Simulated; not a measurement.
A set of 12 reactions (hydrogenolysis), with CCSD(T)/CBS values in kJ/mol:

| reaction | ΔE |
| --- | --- |
| `C=N[SiH2]CF` + H₂ → `FC[SiH3]` + `C=N` | 19.3 |
| `C=[CH][Ga]([CH3])[F]` + H₂ → `[CH3][GaH][F]` + `C=C` | -13.0 |
| `C/C(I)=C\F` + H₂ → `F/C=C\I` + CH₄ | -51.6 |
| `CCCCC(C)O` + H₂ → `CCC(C)O` + `CC` | -60.3 |
| `COB(S)S` + H₂ → `SBS` + CH₃OH | 92.2 |
| `O[SiH]([GaH2])CF` + H₂ → `C[SiH](O)[GaH2]` + H–F | -131.8 |
| `F/[C]([GaH2])=[CH]/[AlH2]` + H₂ → `F/C=[CH]/[AlH2]` + `[GaH3]` | -1.5 |
| `[OH][Al]([GaH2])[CH2]F` + H₂ → `F[CH2][AlH][GaH2]` + H₂O | 122.6 |
| `C=[CH][Ga]([CH3])[F]` + H₂ → `C=[CH][GaH][F]` + CH₄ | -23.0 |
| `[F][Sn]([Br])([Br])[Br]` + H₂ → `[F][SnH]([Br])[Br]` + HBr | 77.8 |
| `C[N](C)[Ag]` + H₂ → `[AgH]` + `CNC` | -77.3 |
| `[CH3][Ge]([F])([Cl])[C]#N` + H₂ → `[CH3][GeH]([Cl])[C]#N` + H–F | 37.1 |

Calculated with an electronic-structure code (gas phase, PBE0-D4/def2-TZVP geometries, no zero-point term in ΔE). CCSD(T)/CBS is the MP2 limit (def2-TZVPP, def2-QZVPP) plus CCSD(T) − MP2 in def2-TZVPP, frozen cores. This one scheme is used for every species. Double bonds are as drawn, so ΔE can hold a change between cis and trans. Functionals use def2-TZVPP. B3LYP here is the variant with VWN-RPA as its local correlation; programs differ in this. def2 core potentials past Kr. For Ag, Br, Ga, Ge, I, Sn outer-core shells are correlated without core-valence functions, which leaves a few kJ/mol of doubt a bond. Scalar relativity is left out up to krypton. One conformer a species, not always the lowest. Close contacts that the SMILES don't draw, and that count in the energies: H···Al 1.91 Å in `F/[C]([GaH2])=[CH]/[AlH2]`.

(1) Give the mean, mean absolute and largest difference (level minus CCSD(T)/CBS, kJ/mol) for: PBE0-D4, B3LYP-D4, ωB97M-V, B2PLYP, PBE, r2SCAN, HF/def2-TZVPP, MP2/def2-TZVPP, CCSD/def2-TZVPP, CCSD(T)/def2-TZVPP, MP2/def2-QZVPP, HF/CBS(def2), MP2/CBS(def2), CCSD/CBS(def2). (An estimate is asked.)

The largest T1 diagnostic in the set is 0.031, for `C[N](C)[Ag]` (customary mark 0.02).

CCSD(T)/CBS is a level of theory with its own doubt, and the functionals carry their triple-zeta basis error, so these figures describe this set and don't rank the functionals.

## Answers

(1) The calculation gave: 
```json
{"level": "PBE0-D4", "mean": "-3.8", "mean absolute": "4.6", "largest": "-8.8"}
{"level": "B3LYP-D4", "mean": "-0.4", "mean absolute": "5.4", "largest": "14.1"}
{"level": "ωB97M-V", "mean": "-2.2", "mean absolute": "6.0", "largest": "13.3"}
{"level": "B2PLYP", "mean": "-4.1", "mean absolute": "7.1", "largest": "-14.4"}
{"level": "PBE", "mean": "-3.9", "mean absolute": "7.0", "largest": "14.3"}
{"level": "r2SCAN", "mean": "1.4", "mean absolute": "5.3", "largest": "15.9"}
{"level": "HF/def2-TZVPP", "mean": "-22.2", "mean absolute": "22.6", "largest": "-52.6"}
{"level": "MP2/def2-TZVPP", "mean": "3.8", "mean absolute": "4.7", "largest": "8.6"}
{"level": "CCSD/def2-TZVPP", "mean": "-6.9", "mean absolute": "7.0", "largest": "-15.6"}
{"level": "CCSD(T)/def2-TZVPP", "mean": "-1.7", "mean absolute": "2.8", "largest": "-11.1"}
{"level": "MP2/def2-QZVPP", "mean": "4.8", "mean absolute": "6.0", "largest": "8.6"}
{"level": "HF/CBS(def2)", "mean": "-22.1", "mean absolute": "22.7", "largest": "-53.6"}
{"level": "MP2/CBS(def2)", "mean": "5.5", "mean absolute": "6.8", "largest": "11.9"}
{"level": "CCSD/CBS(def2)", "mean": "-5.2", "mean absolute": "5.2", "largest": "-10.5"}
```

Wall times of runs on species here (2 to 21 atoms): PBE0-D4/def2-TZVPP single point (34 runs), 0.05 to 6.5 s each on 2 to 4 threads, plus one NVIDIA H100 GPU for one of the runs; B97M-V/def2-TZVPP single point (33 runs), 0.15 to 20 s each on 2 to 4 threads, plus one NVIDIA H100 GPU for one of the runs; wB97M-V/def2-TZVPP single point (34 runs), 0.15 to 26 s each on 2 to 4 threads, plus one NVIDIA H100 GPU for one of the runs; PBE0-D4/def2-TZVP relaxation (34 runs), 0.15 s to 1.9 min each on 2 to 4 threads, plus one NVIDIA H100 GPU for one of the runs; MP2/def2-QZVPP single point (23 runs), 6 to 50 s each on 2 to 4 threads, plus one NVIDIA H100 GPU for one of the runs; PBE0-D4/def2-TZVP vibrational analysis (32 runs), 0.15 s to 4.6 min each on 2 to 4 threads. They ran on various AMD EPYC, Arm Neoverse and Intel Xeon processors (where recorded). Some hosts and some GPUs were shared with other jobs. The program was a development build.
